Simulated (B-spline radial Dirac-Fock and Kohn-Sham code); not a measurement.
# X-ray scattering factor of Fm

System: the free fermium atom, configuration 1s2 2s2 2p6 3s2 3p6 3d10 4s2 4p6 4d10 4f14 5s2 5p6 5d10 5f12 6s2 6p6 7s1 7p1 (an excited configuration).

The computed values come from a radial atomic solver: configuration-average Dirac-Fock orbitals. f₀ is the Fourier transform of the spherical electron density, S the Waller-Hartree incoherent function, and s = sin θ/λ. The electron scattering factor follows from the Mott-Bethe formula f_e = 0.023934 Å⁻¹·(Z − f₀)/s².

```tsv
s (Å⁻¹)	f₀	S	f_e (Å)
0	100.000	0.000	–
0.05	98.211	2.235	17.130
0.1	94.607	5.626	12.908
0.15	90.368	9.103	10.246
0.2	85.679	12.386	8.569
0.25	80.811	15.349	7.348
0.3	76.042	18.084	6.371
0.35	71.560	20.695	5.557
0.4	67.455	23.200	4.868
0.45	63.740	25.583	4.286
0.5	60.392	27.841	3.792
0.6	54.626	32.043	3.017
0.7	49.834	35.915	2.450
0.8	45.779	39.484	2.028
0.9	42.294	42.776	1.705
1	39.259	45.835	1.454
1.1	36.574	48.687	1.255
1.2	34.158	51.321	1.094
1.4	29.906	55.865	0.856
1.6	26.224	59.517	0.690
1.8	23.044	62.550	0.568
2	20.382	65.219	0.476
2.5	15.876	71.039	0.322
3	13.446	75.943	0.230
3.5	11.770	79.863	0.172
4	10.240	82.862	0.134
5	7.568	87.032	0.088
6	5.881	89.887	0.063
```

f₀ starts at the number of electrons, 100, and has fallen to half at s ≈ 0.70 Å⁻¹. The sum of ⟨r²⟩ over the electrons is 113.6 bohr². It fixes the forward electron scattering factor, f_e(0) = (a₀/3)Σ⟨r²⟩ = 20.043 Å.
